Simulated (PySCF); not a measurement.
Compound: C6H13B.
SMILES with atom numbers: `[CH2:1]=[C:2]([CH3:3])[CH2:4][B:5]([CH3:6])[CH3:7]` (hydrogens: H8, H9 on C1; H10, H11, H12 on C3; H13, H14 on C4; H15, H16, H17 on C6; H18, H19, H20 on C7)

Torsions of this conformer, `[CH2:1]=[C:2]([CH3:3])[CH2:4][B:5]([CH3:6])[CH3:7]`: C1–C2–C4–B5 96°, C2–C4–B5–C6 -14°.

The closed-shell ground state was solved at several levels (PySCF, density fitting, gas phase, non-relativistic). One conformer (not necessarily the lowest) at the PBE0-D3(BJ)/def2-SVP geometry, without solvent, vibrations or thermal averaging.

| level | basis functions | HOMO (eV) | LUMO (eV) | gap (eV) | dipole (D) |
| --- | --- | --- | --- | --- | --- |
| PBE0/def2-SVPD | 244 | -6.77 | -0.27 | 6.50 | 0.66 |
| B3LYP/pcSseg-1 | 184 | -6.53 | -0.48 | 6.05 | 0.66 |
| B3LYP/pcJ-1 | 319 | -6.53 | -0.48 | 6.05 | 0.62 |

(1) What might PBE0/pcSseg-1 (184 basis functions) give for the same quantities?

(2) How far do the dipole and the HOMO energy spread over the levels?

Answers

(1) HOMO -6.75 eV, LUMO -0.27 eV, gap 6.48 eV, dipole 0.66 D.

(2) The dipole runs from 0.62 to 0.66 D (mean 0.65 D) and the HOMO from -6.77 to -6.53 eV.

Wall-clock times with 20 atoms in the input: PBE0/pcSseg-1 NMR shielding, 37 s; B3LYP/pcSseg-1 NMR shielding, 38 s; B3LYP/pcJ-1 indirect spin-spin coupling, 2.2 min; TDDFT PBE0/def2-SVPD, 2.4 min. They ran on one thread (processor not recorded). The times give a sense of scale, and aren't a controlled comparison.
